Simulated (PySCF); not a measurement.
Compound: cis-Zr(THF)2F4, C₈H₁₆F₄O₂Zr (singlet state).
Bonds: Zr1–O2, Zr1–F15, Zr1–O16, Zr1–F29, Zr1–F30, Zr1–F31, O2–C3, O2–C6, C3–C4, C4–C5, C5–C6, O16–C17, O16–C20, C17–C18, C18–C19, C19–C20. Hydrogens: H7, H8 on C3; H9, H10 on C4; H11, H12 on C5; H13, H14 on C6; H21, H22 on C17; H23, H24 on C18; H25, H26 on C19; H27, H28 on C20.

NICS = −σ at a ghost point: NICS(0) at the centroid of the ring atoms, NICS(1) 1 Å to either side along the normal of their mean plane, zz for the tensor component along that normal. Level: GIAO KT2/pcSseg-1 (def2-TZVP on Zr) (PySCF, non-relativistic apart from core potentials, gas phase) on the PBE0-D3(BJ)/def2-SVP geometry, one conformer. Atoms past krypton carry core potentials. Spin–orbit coupling is left out although an atom past zinc is present.

Ring bond lengths (Å): O2–C3 1.439, C3–C4 1.515, C4–C5 1.524, C5–C6 1.517, C6–O2 1.441; O16–C17 1.439, C17–C18 1.515, C18–C19 1.524, C19–C20 1.518, C20–O16 1.441.

Question: Give the NICS values of each ring in ppm.

Answer: 
```tsv
ring	type	NICS(0)	NICS(1), two faces	NICS(1)zz, two faces	rms pucker (Å)	centre to ring atoms, mean (Å)
O2–C3–C4–C5–C6	5-membered ring with O	-8.4	-3.8 / -3.7	-5.8 / -5.8	0.17	1.25
O16–C17–C18–C19–C20	5-membered ring with O	-8.4	-3.7 / -3.8	-5.8 / -5.8	0.17	1.25
```

Question: What do they say, and how far can they be read as aromaticity?

Answer: 
- O2–C3–C4–C5–C6: mean NICS(1)zz -5.8 ppm, shielded. C3, C4, C5, C6 have four or more neighbours; no verdict on aromaticity is drawn.
- O16–C17–C18–C19–C20: mean NICS(1)zz -5.8 ppm, shielded. C17, C18, C19, C20 have four or more neighbours, and the NICS criterion for π rings isn't applied.

Question: What is the mean of the two in-plane components of NICS at the first NICS(1) probe listed for ring O2–C3–C4–C5–C6, 1 Å off the ring?

Answer: The isotropic value is a third of the trace: (3 × -3.8 − (-5.8))/2 = -2.8 ppm.

Question: What are the shieldings of the ring atoms and their hydrogens in the same run (means over atoms taken as equivalent)?

Answer: 
```tsv
atoms	environment	σ isotropic (ppm)	principal values of the symmetric part, first atom (ppm)
O2 (×2)	oxygen bonded to 2 C and Zr	244.3	155.8, 219.2, 358.0
C3 (×4)	carbon bonded to C, O and 2 H	110.1	70.3, 101.7, 157.6
C4 (×4)	carbon bonded to 2 C and 2 H	154.0	133.7, 163.0, 165.0
H7 (×8)	hydrogen on carbon	26.99	21.9, 27.8, 30.7
H9 (×8)	hydrogen on carbon	29.34	25.2, 26.2, 36.4
```

Question: How do the values depend on the level or the medium?

Answer: 
```tsv
level	NICS(0), O2–C3–C4–C5–C6	mean NICS(1)zz, O2–C3–C4–C5–C6	NICS(0), O16–C17–C18–C19–C20	mean NICS(1)zz, O16–C17–C18–C19–C20
KT2/pcSseg-1 (def2-TZVP on Zr), gas	-8.4	-5.8	-8.4	-5.8
PBE0/pcSseg-1 (def2-TZVP on Zr), gas	-8.4	-5.3	-8.4	-5.3
```

The geometry is the same throughout.

Wall times with 31 atoms in the input: KT2/pcSseg-1 Zr:def2-TZVP NMR shielding, 72 s; PBE0/pcSseg-1 Zr:def2-TZVP NMR shielding, 74 s. They ran on 2 threads of AMD EPYC 9R45. The times give a sense of scale, and aren't a controlled comparison. The machines were shared, so the times are rough.
